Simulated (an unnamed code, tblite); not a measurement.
Spin states of cis-[Ni(H2O)2(en)2]2+ (C4H20N4NiO2²⁺), formally d⁸, each relaxed with PBE-D4/def2-SVP in the unnamed code. Electronic energies in the gas phase.

The 6-31G sets use Cartesian d functions. The xTB rows come from tblite. B3LYP takes the VWN-RPA correlation. Correlated methods freeze 15 core orbitals; core or outer-core shells of Ni are correlated, in sets that lack core-valence functions. Single mean-field runs in def2-TZVP are fitted with def2-universal-jkfit. In the singlet geometry the species has come apart into loosely held pieces. The name describes the triplet; other states may take another shape.

Singlet geometry:

```tsv
atom	x (Å)	y (Å)	z (Å)
Ni1	0.127	0.201	-0.729
O2	-1.690	-0.970	2.835
H3	-2.196	-0.371	3.422
H4	-1.949	-1.865	3.141
O5	1.006	-0.497	2.484
H6	0.115	-0.652	2.887
H7	1.652	-0.643	3.202
N8	-1.630	-0.223	-0.026
C9	-2.501	0.991	-0.095
C10	-2.143	1.730	-1.368
N11	-0.652	1.868	-1.370
H12	-2.045	-0.971	-0.609
H13	-1.637	-0.587	0.957
H14	-3.577	0.726	-0.059
H15	-2.283	1.616	0.795
H16	-2.433	1.145	-2.265
H17	-2.646	2.717	-1.438
H18	-0.381	2.637	-0.731
H19	-0.332	2.171	-2.304
N20	0.898	-1.427	-0.051
C21	2.235	-1.662	-0.665
C22	2.891	-0.301	-0.773
N23	1.889	0.590	-1.444
H24	1.009	-1.222	0.993
H25	0.313	-2.272	-0.140
H26	2.841	-2.365	-0.057
H27	2.103	-2.122	-1.667
H28	3.093	0.120	0.233
H29	3.848	-0.330	-1.332
H30	1.887	0.392	-2.462
H31	2.189	1.576	-1.363
```

Triplet geometry (C2 within 0.1 Å):

```xyz
31

Ni    0.2691   -0.2202    0.2102
O     0.4794   -2.2824    0.9365
H     0.8901   -2.5525    1.7819
H     0.2866   -3.1238    0.4784
O     2.2239    0.0688    1.1679
H     2.9350   -0.6004    1.2233
H     2.5438    0.8120    1.7161
N    -1.6626   -0.6893   -0.5005
C    -2.5394   -0.8374    0.6945
C    -2.2119    0.2688    1.6864
N    -0.7596    0.2162    2.0033
H    -2.0476    0.0459   -1.1144
H    -1.7121   -1.5465   -1.0715
H    -3.6169   -0.8210    0.4292
H    -2.3267   -1.8278    1.1462
H    -2.4337    1.2633    1.2450
H    -2.8455    0.1759    2.5931
H    -0.5916   -0.5538    2.6693
H    -0.4830    1.0680    2.5136
N     1.3103   -0.6659   -1.5733
C     1.2340    0.5332   -2.4499
C     1.3890    1.7803   -1.5923
N     0.3567    1.7593   -0.5186
H     2.2986   -0.8415   -1.3341
H     1.0159   -1.5018   -2.0997
H     1.9999    0.5184   -3.2532
H     0.2448    0.5303   -2.9546
H     2.3837    1.7826   -1.1017
H     1.3273    2.6962   -2.2159
H    -0.5448    2.0767   -0.9089
H     0.5871    2.4684    0.1937
```

Run but left out: HF/6-31G, PBE-QIDH/def2-TZVP (singlet: restricted singlet, unstable in another Hartree–Fock run and untested here); HF/def2-TZVP, MP2/def2-TZVP (singlet: restricted singlet, unstable towards broken spin symmetry).

Only these spin states were relaxed. The singlet has fallen apart into loose fragments. The triplet has other bonds than the singlet, so the gap mixes isomer and spin.

| level | triplet − singlet (kcal/mol) | lowest of these | remarks |
| --- | --- | --- | --- |
| GFN1-xTB | -2.0 | triplet | – |
| GFN2-xTB | 0.0 | tie | – |
| PBE-D4/def2-TZVP | 16.5 | singlet | restricted SCF unstable in HF (singlet) |
| BLYP-D4/def2-TZVP | 14.6 | singlet | restricted SCF unstable in HF (singlet) |
| r2SCAN-D4/def2-TZVP | -1.6 | triplet | restricted SCF unstable in HF (singlet) |
| B3LYP-D4/6-31G | -3.5 | triplet | restricted SCF unstable in HF (singlet) |
| B3LYP-D4/def2-TZVP | 0.1 | tie | restricted SCF unstable in HF (singlet) |
| PBE0-D4/def2-TZVP | -3.8 | triplet | restricted SCF unstable in HF (singlet) |
| RPA@PBE/def2-TZVP | 0.0 | tie | restricted SCF unstable in HF (singlet) |

| state | donor atoms | mean metal–ligand distance (Å) | range (Å) | Mulliken spin on the metal (PBE0) |
| --- | --- | --- | --- | --- |
| singlet | 4 | 1.938 | 1.92–1.95 | 0 |
| triplet | 6 | 2.140 | 2.11–2.20 | 1.68 |

⟨S²⟩ at PBE0-D4/def2-TZVP: singlet 0.00 (pure 0.00), triplet 2.00 (pure 2.00).

Change of the triplet − singlet gap on mixing in exact exchange, in kcal/mol: PBE to PBE0 (25 % exact exchange) -20.3; BLYP to B3LYP (20 % exact exchange) -14.5.

The xTB methods have no spin-polarisation term.

Timing: 20 timed runs behind this (inputs of 31 atoms), on 1 to 2 threads of AMD EPYC 7R13, plus one NVIDIA H100 GPU for 16 of the runs. Of these: B3LYP-D4/def2-TZVP single point in the unnamed code (2 runs), 4.1 to 4.4 s each on one NVIDIA H100 GPU, with 2 threads; PBE-D4/def2-TZVP single point in the unnamed code (2 runs), 4.5 to 5.5 s each on one NVIDIA H100 GPU, with 2 threads; BLYP-D4/def2-TZVP single point in the unnamed code (2 runs), 4.4 to 6 s each on one NVIDIA H100 GPU, with 2 threads; PBE0-D4/def2-TZVP single point in the unnamed code (2 runs), 4.6 to 8.5 s each on one NVIDIA H100 GPU, with 2 threads; PBE-D4/def2-SVP relaxation in the unnamed code (2 runs), 31 s to 2.9 min each on one NVIDIA H100 GPU, with 2 threads. Each time covers all that its run computed. The hosts and some GPUs were shared, so the times are rough. The unnamed code was a development build.
